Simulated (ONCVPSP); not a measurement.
## W (Z = 74): ONCV pseudisation with LDA (Perdew-Zunger), scalar-relativistic reference atom.

Input for ONCVPSP 4.0.1:

```
# ATOM AND REFERENCE CONFIGURATION
# atsym  z   nc   nv     iexc    psfile
  W 74.00   12    1        3      upf
#
#   n    l    f
    1    0    2.00
    2    0    2.00
    2    1    6.00
    3    0    2.00
    3    1    6.00
    3    2   10.00
    4    0    2.00
    4    1    6.00
    4    2   10.00
    4    3   14.00
    5    0    2.00
    5    1    6.00
    5    2    3.00
#
# PSEUDOPOTENTIAL AND OPTIMIZATION
# lmax
    3
#
#   l,   rc,      ep,       ncon, nbas, qcut
    0    1.50    0.38    4    7    5.00
    1    1.70    0.05    5    8    4.20
    2    1.65    0.00    4    8    5.70
    3    1.70    0.23    5   10    7.30
#
# LOCAL POTENTIAL
# lloc, lpopt,  rc(5),   dvloc0
    4    2    1.40    2.00
#
# VANDERBILT-KLEINMAN-BYLANDER PROJECTORs
# l, nproj, debl
    0    1    0.70
    1    2    0.50
    2    1    0.50
    3    2    2.00
#
# MODEL CORE CHARGE
# icmod, fcfact, rcfact
    3    6.00    1.35
#
# LOG DERIVATIVE ANALYSIS
# epsh1, epsh2, depsh
   -3.00    5.00    0.02
#
# OUTPUT GRID
# rlmax, drl
    6.00    0.01
#
# TEST CONFIGURATIONS
# ncnf
    4
# nvcnf
#   n    l    f
    2
    5    2    4.00
    6    0    2.00
#
    2
    5    2    4.00
    6    0    1.00
#
    1
    5    2    4.00
#
    3
    5    2    4.00
    6    0    1.00
    6    1    1.00
#
```

Command:

```bash
oncvpsp.x < W.dat > W.out
```

Resulting log (shortened: citation, most of the input echo, consistency checks and plot data are left out):

```
ONCVPSP  (Optimized Norm-Conservinng Vanderbilt PSeudopotential)
scalar-relativistic version 4.0.1

#   n    l    f        energy (Ha)
    1    0    2.00    -2.5529434E+03
    2    0    2.00    -4.4156732E+02
    2    1    6.00    -3.8643999E+02
    3    0    2.00    -1.0250385E+02
    3    1    6.00    -8.6181899E+01
    3    2   10.00    -6.7380175E+01
    4    0    2.00    -2.1974058E+01
    4    1    6.00    -1.6618079E+01
    4    2   10.00    -9.8301267E+00
    4    3   14.00    -2.3026183E+00
    5    0    2.00    -3.9800391E+00
    5    1    6.00    -2.6501672E+00
    5    2    3.00    -1.1552541E+00

Reference configufation results
  iterations    25
  all-electron total energy (Ha)   -1.61312328D+04

Begin loop to  construct optimized pseudo wave functions
and semi-local pseudopoentials for all angular momenta

   Wellstate for l =  0  n =  8
     eigenvalue =   0.3800
     asymptotic potential =   0.8800
     half-point radius =  4.8998

Calculating optimized projector #   1

 for l=   0

    Fraction of norm inside rc  0.025165
    Optimizing pswf for qcut=   5.00 a_B^-1,  ecut=  12.48 Ha

optimize: ERROR ps0norm > uunorm, code will stop
```

The run stopped because the continuity conditions at rc already need more norm inside rc than the all-electron wave has, so norm conservation cannot be met.

The run took about 0.32 s on one core of a shared server CPU.
